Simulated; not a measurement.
Results of a calculation; reference values are marked as such.
All-electron atom: Ac LI in [Kr] 4d3. Code: a radial shooting solver on a logarithmic mesh with Libxc functionals. Model: Dirac Kohn-Sham, PBE, spin-unpolarised, spherical densities, point nucleus; open shells are shared between the two j in proportion to 2j + 1.

Radial electron density D(r) = 4 pi r^2 rho(r):

r (bohr)  D(r) (e/bohr)
0.001029          20.27
0.001298          27.48
0.00165           37.15
0.002097          49.37
0.002666          64.21
0.003389          81.25
0.004309          99.34
0.005434          115.9
0.006908          129.2
0.008781          135.6
0.01116           133.8
0.01419           126.2
0.01804           119.9
0.02293           124.3
0.02892           141.9
0.03677           163.5
0.04674           168.5
0.05942           149.5
0.07554           130.8
0.09603           140.1
0.1211            155.3
0.154             129.4
0.1957            76.76
0.2488            55.19
0.3163            52.36
0.4021            30.36
0.5071            8.394
0.6446           0.8781
0.8195          0.02946
1.042         0.0002452

D(r) has 4 maxima, at r = 0.00936, 0.0435, 0.121, 0.276 bohr, and minima at 0.0189, 0.0793, 0.263 bohr, inside which lie 2.06, 10.96, 30.08 electrons.

Cost: the run behind this took 0.15 s of wall time on one thread (processor not recorded).
